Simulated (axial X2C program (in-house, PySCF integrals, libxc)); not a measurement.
## Worked dissociation energy of RgCl: TPSSh, scalar-relativistic

Calculated with an axial X2C code built on PySCF integrals. Spin-free means the one-electron spin-free X2C Hamiltonian. Basis: Rg dyall-cv3z [14s16p12d8f4g], Cl dyall-av3z [9s8p3d2f] (cores contracted in-house); Gaussian nuclei, density fitting, unrestricted open shells. Masses: Rg 282 u (mass number), Cl 34.969 u.

Molecular state: M_S = 0, Λ = 0 (closed shell).

* E(Rg) (2M_S = 1, M_L = 0): -45889.492519 hartree
* E(Cl) (2M_S = 1, M_L = 0): -461.598434 hartree
* E(RgCl) at Re: -46351.173722 hartree
* ωe: 437.2 cm⁻¹
* ωexe: 1.45 cm⁻¹

(1) Work out De and D0.

The state is a single determinant with fixed occupations, the lowest that a limited PBE0 search found. The closed shell is kept restricted, so the energy runs too high when the bond is stretched far. Dissociation energies refer to the lowest single-determinant-based atoms at the same level and basis.

Each atomic determinant is the lowest at this level and need not be a pure term. Totals compare only within one Hamiltonian and basis.

Answers

(1) De = -45889.492519 + (-461.598434) − (-46351.173722) = 0.08277 hartree = 2.252 eV. The zero-point energy is ωe/2 − ωexe/4 = 218 cm⁻¹ = 0.027 eV, so D0 = 2.225 eV.

Timing: the run behind this (2 atoms in its input) took 15 s (wall time) on one thread of Intel Xeon at 2.3 GHz. The host was shared, so the time is rough.
